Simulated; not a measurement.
`C/C=C1\N[SiH2]1` + H₂ → `C=C1N[SiH2]1` + CH₄ at 700 K and 1 bar (hydrogenolysis of a C–C bond).

Isolated molecules relaxed with PBE0-D4/def2-TZVP; ΔE leaves out vibrations. CCSD(T)/CBS is the MP2 limit (def2-TZVPP, def2-QZVPP) plus CCSD(T) − MP2 in def2-TZVPP, frozen cores. This one scheme is used for every species.

| species | CCSD(T)/CBS energy (Eh) | H − E (kJ/mol) | S (J/(mol·K)) |
| --- | --- | --- | --- |
| `C/C=C1\N[SiH2]1` | -462.08828 | 320.5 | 451.8 |
| H₂ | -1.17544 | 46.8 | 155.3 |
| `C=C1N[SiH2]1` | -422.82427 | 228.9 | 388.9 |
| CH₄ | -40.46206 | 145.9 | 224.0 |

H − E and S are ideal-gas, rigid-rotor, harmonic terms from PBE0-D4/def2-TZVP, for one conformer and one mirror image of each species. For small species the MP2-based limit differs from directly extrapolated CCSD(T) by up to some mEh (0.8 for H₂); such offsets cancel only in part. 1 Eh = 2625.50 kJ/mol, R = 8.31446 J/(mol·K).

Task: By hand: ΔE, ΔH, ΔS and ΔG.

Result: ΔE = (-422.82427) + (-40.46206) − (-462.08828) − (-1.17544) = -0.02261 Eh = -59.4 kJ/mol. Δ(H − E) = 228.9 + 145.9 − 320.5 − 46.8 = 7.5, so ΔH = -51.9 kJ/mol. ΔS = 388.9 + 224.0 − 451.8 − 155.3 = 5.8 J/(mol·K). ΔG = -51.9 − 700 × (5.8)/1000 = -56.0 kJ/mol.

Task: By hand: the equilibrium constant, and the temperature at which ΔG would vanish if ΔH and ΔS stayed fixed.

Result: log₁₀ K = −ΔG/(RT ln 10) = 4.2. ΔH and −TΔS have one sign here, so there is no such temperature. One of them is within its doubt of zero, so this could turn.

The number of gas molecules stays the same, so ΔS is small and ΔH decides. A doubt of 5 kJ/mol in ΔE shifts log₁₀ K by 0.4 here. Other conformers and mirror images would add mixing entropy, several J/(mol·K) or more a flexible species. These are equilibria of isolated gas molecules and say nothing of rates. Largest T1 diagnostic: 0.014 (customary marks: 0.02 for closed shells, 0.045 for open ones).

Wall-clock times of runs on species here (2 to 12 atoms): PBE0-D4/def2-TZVPP single point (4 runs), 0.05 to 3.4 s each; PBE0-D4/def2-TZVP relaxation (4 runs), 0.15 to 34 s each; MP2/def2-QZVPP single point (2 runs), 19 to 21 s each; PBE0-D4/def2-TZVP vibrational analysis (4 runs), 0.15 s to 2.2 min each. They ran on 2 to 4 threads of Arm Neoverse V1 or Arm Neoverse V2 (where recorded). Some hosts were shared with other jobs. The program was a development build.
